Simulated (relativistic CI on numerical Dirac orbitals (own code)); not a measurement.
## Cubic crystal-field splitting of Pa4+ by operator equivalents

Problem. Pa4+ (5f) sits in a cubic field with the Wybourne parameters B⁴₀ = -2710 and B⁶₀ = 1680 cm⁻¹. Find the levels of its ground J multiplet, neglecting the mixing with the other J.

Working.
1. One f electron has the ground level ²F5/2 with g_J = 6/7 and the Stevens factor β = 2/315. Rank 6 cannot act within J = 5/2.
2. Stevens form: B₄ = β B⁴₀/8 = -2.1508 cm⁻¹, in H = B₄(O₄⁰ + 5O₄⁴).
3. The eigenvalues of O₄⁰ + 5O₄⁴ for J = 5/2 are −240 (Γ7 doublet) and +120 (Γ8 quartet): E(Γ7) = 516.2, E(Γ8) = -258.1 cm⁻¹.
4. Order and energies above the lowest: Γ8 0.0, Γ7 774.3 cm⁻¹. The Γ8 quartet has no single g value.

Check. Diagonalising spin-orbit coupling (free-ion gap 5501 cm⁻¹, from a Dirac-Coulomb-Breit calculation) and field together in all 14 states gives Γ8 0.0, Γ7 538.3 cm⁻¹. The other multiplet starts at 5392 cm⁻¹; the differences from the hand values come from J mixing and grow with the ratio of the field to that gap. Here they are large, so operator equivalents within one J are not enough.
